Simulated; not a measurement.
Someone proposes this structure and relaxes it. W(O)2(OH)2, start shape: seesaw.

```xyz
7

W     -0.1925    -0.2030    -0.0002
O     -1.0400     1.2650    -0.0002
O      1.5027    -0.2030    -0.0002
O     -0.1925    -0.2030    -1.8651
H      0.0555    -0.2949    -2.7954
O     -0.1925    -0.2030     1.8635
H      0.0592    -0.1583     2.7975
```
Charge 0, spin multiplicity 3.

### Question
What does the optimisation end at, by PBE-D3(BJ)/def2-TZVP with def2 ECPs, unrestricted?

### Answer
After 23 energy evaluations the energy has fallen by 33.6 kcal/mol and the intended bonds are there, in a shape that is four-coordinate with largest angles of 136° and 123°. The end point (C2): minimum.

Final distances W1–O2 1.803 Å, W1–O3 1.803 Å, W1–O4 1.906 Å, W1–O6 1.906 Å; angles at W1 99, 99, 101, 101, 123, 136°.

Another start of this set ends 7.98 kcal/mol lower at this level (four-coordinate with largest angles of 136° and 136°; that end against this one: sorted bond angles differing by up to 13°; H–O–W–O torsions 18/82/137° against 17/99/134°; C2). At the end point <S²> = 2.01. Spin–orbit coupling is left out, which matters for heavy atoms. The multiplicity was held at 3; other spin states were not computed. W(O)2(OH)2 is a d⁰ W(VI) compound with a closed-shell singlet ground state, so both end points are shapes of an excited triplet, not of the ground-state molecule. Bonds are judged by distance (1.2 times the sum of covalent radii, 1.32 for bridging hydrogen, 1.5 where pieces are held stiffly; atoms across a flat four-ring of two O, N, S or halogen bridges, and doubly bridged s-block atoms, are not joined).
